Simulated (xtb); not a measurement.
The xtb input, for the ethylene carbonate cation held in a quartet (three unpaired electrons), an excited spin state above the doublet ground state, at a geometry not relaxed for it:
```
$ xtb mol.xyz --gfn 1 --chrg 1 --uhf 3 --json

# file mol.xyz
10

O      2.02364805    -0.10196367    -0.02219553
C      0.84129222    -0.04238941    -0.00922736
O      0.02528031    -1.10906625     0.06015929
C     -1.32923011    -0.70405933     0.05664352
C     -1.25265770     0.83415051    -0.02832517
O      0.13529665     1.10097540    -0.06192051
H     -1.80468390    -1.05510197     0.97634301
H     -1.82913313    -1.15234299    -0.80606914
H     -1.71042935     1.23221471    -0.93778897
H     -1.68598012     1.32945573     0.84462318
```

Problem. Predict the Mulliken charges in atom order from GFN1-xTB (xtb).

Solution. O1 -0.18, C2 0.57, O3 -0.28, C4 0.21, C5 0.21, O6 -0.28, H7 0.19, H8 0.19, H9 0.19, H10 0.19

Problem. What is the computed total energy (GFN1-xTB)?

Solution. -21.7235 Eh
